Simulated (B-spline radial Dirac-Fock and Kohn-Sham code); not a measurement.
## Bk⁵⁺ 5f5/2: cross section and angular parameters

System: Bk⁵⁺, [Rn] 5f6; threshold 74.72 eV (orbital energy of the model). Calculated with a radial finite-basis atomic code, using Dirac-Hartree-Slater photoionisation with a Latter tail; cross sections with all multipoles, angular parameters from the dipole term and its interference with E2.

Input file task.json (cfg lists n, l and occupation; rrms is the nuclear radius in fm):

```json
{"items": [{
  "Z": 97,
  "q": 5,
  "cfg": [[1, 0, 2], [2, 0, 2], [2, 1, 6], [3, 0, 2], [3, 1, 6], [3, 2, 10], [4, 0, 2], [4, 1, 6], [4, 2, 10], [4, 3, 14], [5, 0, 2], [5, 1, 6], [5, 2, 10], [5, 3, 6], [6, 0, 2], [6, 1, 6]],
  "A": 247,
  "rrms": 5.8153,
  "do": "xps",
  "hv": [71.7, 107.0, 162.0, 194.0, 249.0, 278.0, 349.0, 377.0, 404.0, 485.0, 800, 979.0, 1486.9, 1610.0, 2000, 2320.0, 2390.0, 3210.0, 3830.0, 4000, 4500.0, 6000, 7090.0, 8210.0, 8440.0, 9251.7, 9780.0, 10100.0, 12000, 15000]
}]}
```

Run with: `python xray2_run.py task.json out`

For linearly polarised light dσ/dΩ = σ/(4π) [1 + β P₂(cos θ) + (δ + γ cos²θ) sin θ cos φ], with θ from the polarisation vector and φ the angle between the beam and the projection of the electron momentum on the plane normal to the polarisation.

| hν (eV) | σ (kb) | β | γ | δ |
| --- | --- | --- | --- | --- |
| 107 | 4000 | 0.384 | -0.020 | -0.001 |
| 162 | 530 | 0.913 | -0.100 | -0.002 |
| 194 | 118 | 1.484 | -0.313 | 0.022 |
| 249 | 20.3 | -0.531 | -0.743 | 0.214 |
| 278 | ? | ? | ? | ? |
| 349 | 76.4 | -0.273 | 0.032 | 0.020 |
| 377 | 86.3 | -0.104 | 0.040 | 0.010 |
| 404 | 92.4 | 0.024 | 0.041 | 0.004 |
| 485 | 96.8 | 0.294 | 0.026 | -0.004 |
| 800 | 60.4 | 0.759 | -0.024 | 0.004 |
| 979 | 42.9 | 0.883 | -0.025 | 0.014 |
| 1486.9 | 17.6 | 1.054 | 0.040 | 0.040 |
| 1610 | 14.5 | 1.074 | 0.065 | 0.046 |
| 2000 | 8.30 | 1.113 | 0.153 | 0.063 |
| 2320 | 5.53 | 1.127 | 0.231 | 0.077 |
| 2390 | 5.09 | 1.128 | 0.249 | 0.080 |
| 3210 | 2.13 | 1.123 | 0.452 | 0.112 |
| 3830 | 1.22 | 1.105 | 0.598 | 0.135 |
| 4000 | 1.06 | 1.098 | 0.637 | 0.141 |
| 4500 | 0.723 | 1.079 | 0.744 | 0.159 |
| 6000 | 0.269 | 1.017 | 1.028 | 0.212 |
| 7090 | 0.148 | 0.974 | 1.204 | 0.249 |
| 8210 | 0.0861 | 0.932 | 1.360 | 0.286 |
| 8440 | 0.0776 | 0.924 | 1.390 | 0.293 |
| 9251.7 | 0.0549 | 0.897 | 1.488 | 0.320 |
| 9780 | 0.0443 | 0.880 | 1.547 | 0.336 |
| 10100 | 0.0392 | 0.870 | 1.582 | 0.347 |
| 12000 | 0.0200 | 0.815 | 1.763 | 0.406 |
| 15000 | 0.00814 | 0.743 | 1.991 | 0.494 |

Task: Give the values at 278 eV.

Result: σ = 34.7 kb, β = -0.944, γ = -0.199, δ = 0.106.
